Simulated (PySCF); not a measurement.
## AtPb: from constants to spectrum

UHF-CCSD(T) constants of AtPb, ²Π (doublet), unpaired electrons π ↑ (basis At def2-SVP with ECP60, Pb def2-SVP with ECP60; scalar-relativistic core potentials; PySCF 2.14; masses 209.9871 and 207.9766 u):

| Quantity | Value |
| --- | --- |
| ωe | 137.0 cm⁻¹ |
| ωexe | 0.198 cm⁻¹ |
| Be | 0.01867 cm⁻¹ |
| αe | 3.71e-05 cm⁻¹ |
| D (centrifugal) | 1.39e-09 cm⁻¹ |
| De to At + Pb | 2.36 eV |

Q: Give the vibrational terms G(v) and spacings up to v = 6.

A: G(v) = ωe(v+½) − ωexe(v+½)².

| v | G(v) (cm⁻¹) | G(v) − G(v−1) | Bv (cm⁻¹) |
| --- | --- | --- | --- |
| 0 | 68.5 |  | 0.01865 |
| 1 | 205.1 | 136.6 | 0.01861 |
| 2 | 341.3 | 136.2 | 0.01858 |
| 3 | 477.1 | 135.8 | 0.01854 |
| 4 | 612.5 | 135.4 | 0.01850 |
| 5 | 747.5 | 135.0 | 0.01847 |
| 6 | 882.1 | 134.6 | 0.01843 |

Q: How well does the Morse estimate ωe²/(4ωexe) reproduce De, and what is D0?

A: It gives 2.94 eV, 125 % of the computed De. D0 = De − G(0) = 2.36 − 0.01 = 2.35 eV.

Correlated steps freeze 8 core orbitals. Correlated levels converge slowly with the basis: in double zeta they bind strong bonds too weakly, by up to about 1 eV, and carry superposition errors of some tenths. Spin–orbit coupling is left out, which matters for elements this heavy, above all for dissociation energies. The state is the lowest determinant that a PBE0 search found; another state may lie lower at other levels.
